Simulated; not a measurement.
An input meant for cis-FeH2(CO)4 (C₄H₂FeO₄) (charge 0, singlet; atoms displaced at random, 0.15 Å in each coordinate; with a point charge).

```yaml
crystal:
  periodic: [false, false, false]
  atoms:
    - {symbol: C, position_ang: [1.037773, -0.780764, -3.382099]}
    - {symbol: C, position_ang: [-3.390033, -0.045868, 0.467402]}
    - {symbol: C, position_ang: [0.941073, 3.225438, 0.904207]}
    - {symbol: C, position_ang: [0.808136, -3.274569, 0.839669]}
    - {symbol: Fe, position_ang: [-0.045323, 0.536510, -0.117101]}
    - {symbol: O, position_ang: [1.130764, -0.351508, -5.099254]}
    - {symbol: O, position_ang: [-5.317073, 0.062591, 0.590843]}
    - {symbol: O, position_ang: [0.873679, 5.054898, 1.561656]}
    - {symbol: O, position_ang: [1.108452, -5.311935, 1.194721]}
    - {symbol: H, position_ang: [0.126265, -0.159684, 2.610524]}
    - {symbol: H, position_ang: [2.710956, -0.466818, 0.161015]}
basis:
  gaussian: {orbitals: def2-TZVP, point_charges: [{charge: 1.00, position_ang: [6.379, 0.124, -0.980]}]}
hamiltonian: {xc: {name: r2SCANh}, pseudopotentials: {relativity: scalar}}
output: {forces: true}
```

```sh
$ dft run in.yaml --threads 4 --pin off --events-out ev --progress --plain --max-ram 4787MiB
```

Shortened log:

```
Functional definition: r2SCANh
1869 factors; their error is unknown
mean field evaluation 1: about -46757.4629 eV, gradient 3.0e2 eV
mean field evaluation 2: about -45360.9524 eV, gradient 6.9e2 eV
mean field evaluation 4: about -45657.1125 eV, gradient 6.1e2 eV
mean field evaluation 8: about -46908.2815 eV, gradient 1.1e1 eV
mean field evaluation 16: about -46910.2302 eV, gradient 8.4e-3 eV
mean field evaluation 32: about -46898.3975 eV, gradient 3.9e1 eV
mean field evaluation 64: about -46910.1903 eV, gradient 2.5e0 eV
mean field evaluation 96: about -46909.7313 eV, gradient 5.9e0 eV
mean field -46910.23022371 eV, -1723.9191638251 hartree, gradient 8.6e-6 eV, S^2 0.000000; 10 other end points of the search recorded, 0 dependent functions left out
reference -46910.23023974 eV, -1723.9191644145 hartree; 42, 42 occupied and 263, 263 virtual orbitals, 1869 factors
Total energy: -46910.23023974 eV, -1723.9191644145 hartree
Relativity: scalar
Atom 0 at     1.037773    -0.780764    -3.382099 Å, force     0.517325     2.771536   -11.143565 eV/Å
Atom 1 at    -3.390033    -0.045868     0.467402 Å, force    -9.638862     0.579296     0.599369 eV/Å
Atom 2 at     0.941073     3.225438     0.904207 Å, force    -0.541921     8.396117     2.984176 eV/Å
Atom 3 at     0.808136    -3.274569     0.839669 Å, force     1.129544    -7.715995     1.376575 eV/Å
Atom 4 at    -0.045323     0.536510    -0.117101 Å, force     1.586956    -0.588362     2.099436 eV/Å
Atom 5 at     1.130764    -0.351508    -5.099254 Å, force    -0.547994    -2.761530    11.266693 eV/Å
Atom 6 at    -5.317073     0.062591     0.590843 Å, force     9.806470    -0.546543    -0.618627 eV/Å
Atom 7 at     0.873679     5.054898     1.561656 Å, force     0.342402    -8.952916    -3.174858 eV/Å
Atom 8 at     1.108452    -5.311935     1.194721 Å, force    -1.103557     7.868867    -1.378688 eV/Å
Atom 9 at     0.126265    -0.159684     2.610524 Å, force    -0.221530     0.483498    -1.699484 eV/Å
Atom 10 at     2.710956    -0.466818     0.161015 Å, force    -1.221608     0.514676    -0.380218 eV/Å
Dipole moment:    -0.953634     0.535352    -0.392369 e Å
```

Problem. What is wrong with this run?

Solution. The coordinates are in bohr but typed as ångström. Self-consistency was reached. The result belongs to that input, not to the species as meant.

Timing: the calculation behind this (11 atoms in its input) took 65 s (wall time) on 4 threads of Arm Neoverse V1. The host was shared, so the time is rough. The program was a development build.
